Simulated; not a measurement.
Abridged output of a molecular run:

```
Functional definition: HF
1414 factors; integrals over basis functions are off by at most 9.8e-4 eV
mean field evaluation 1: about -14188.8425 eV, gradient 3.3e1 eV
mean field evaluation 2: about -14188.8489 eV, gradient 3.3e1 eV
mean field evaluation 4: about -14193.9477 eV, gradient 3.3e0 eV
mean field evaluation 8: about -14194.1171 eV, gradient 2.7e-1 eV
mean field evaluation 16: about -14194.1256 eV, gradient 2.0e-6 eV
mean field -14194.12555215 eV, -521.6244929177 hartree, gradient 2.1e-6 eV, S^2 0.806184; 2 other end points of the search recorded, 0 dependent functions left out
9 core orbitals not correlated: weight in the atoms' cores, before any rotation towards them, 1.000 or more for the frozen orbitals, at most 0.000 for the correlated occupied ones
reference -14194.12555215 eV, -521.6244929177 hartree; 15, 14 occupied and 212, 213 virtual orbitals, 1414 factors
second order -23.82601848 eV of doubles, -0.00000000 eV of singles
cycle   1  -24.07330209 eV  change   -2.5e-1 eV  update   1.1e-1
cycle   2  -24.63433181 eV  change   -5.6e-1 eV  update   3.7e-2
cycle   3  -24.79226872 eV  change   -1.6e-1 eV  update   2.5e-2
cycle   4  -24.78999749 eV  change    2.3e-3 eV  update   1.2e-2
cycle   5  -24.78879448 eV  change    1.2e-3 eV  update   6.9e-3
cycle   6  -24.79322136 eV  change   -4.4e-3 eV  update   2.7e-3
cycle   7  -24.79340903 eV  change   -1.9e-4 eV  update   1.1e-3
cycle   8  -24.79335364 eV  change    5.5e-5 eV  update   4.1e-4
cycle   9  -24.79349729 eV  change   -1.4e-4 eV  update   1.9e-4
cycle  10  -24.79339141 eV  change    1.1e-4 eV  update   1.0e-4
cycle  11  -24.79341845 eV  change   -2.7e-5 eV  update   5.5e-5
cycle  12  -24.79345578 eV  change   -3.7e-5 eV  update   2.5e-5
cycle  13  -24.79346537 eV  change   -9.6e-6 eV  update   1.3e-5
perturbative correction -0.97359851 eV, -0.0357790853 hartree
Total energy: -14219.89261603 eV, -522.5714150496 hartree
Checks for a lower state left out: cluster_reference
```

Its atoms:

Z-matrix (Å, degrees):
```
C
C 1 1.333
H 1 1.087 2 122.1
H 1 1.086 2 121.4 3 179.2
Si 2 1.854 1 122.3 3 175.2
H 2 1.088 1 119.0 3 1.0
F 5 1.609 2 109.8 1 122.3
N 5 1.717 2 111.7 1 6.3
H 8 1.009 5 117.9 2 137.2
H 8 1.008 5 120.1 2 -82.1
```

Q: Which basis set was used?
A. cc-pV(Q+d)Z
B. def2-TZVPP
C. def2-QZVPP
D. def2-SVP

A: B. It gives 236 functions.

Q: Write the keys of the input that set method, charge and spin (a neutral closed shell needs none for the last two).

A: 
```yaml
magnetization: {spin_polarized: true, initial_magnetization: 1}
correlation: {method: ccsd_t}
scf: {omitted_lower_state_checks: [cluster_reference]}
```

Wall-clock time of a run on this molecule (10 atoms): CCSD(T)/def2-TZVPP single point, 16 s. It ran on one NVIDIA H100 GPU, with 2 threads of AMD EPYC 7R13. The host and GPU were shared, so the time is rough. The program was a development build.
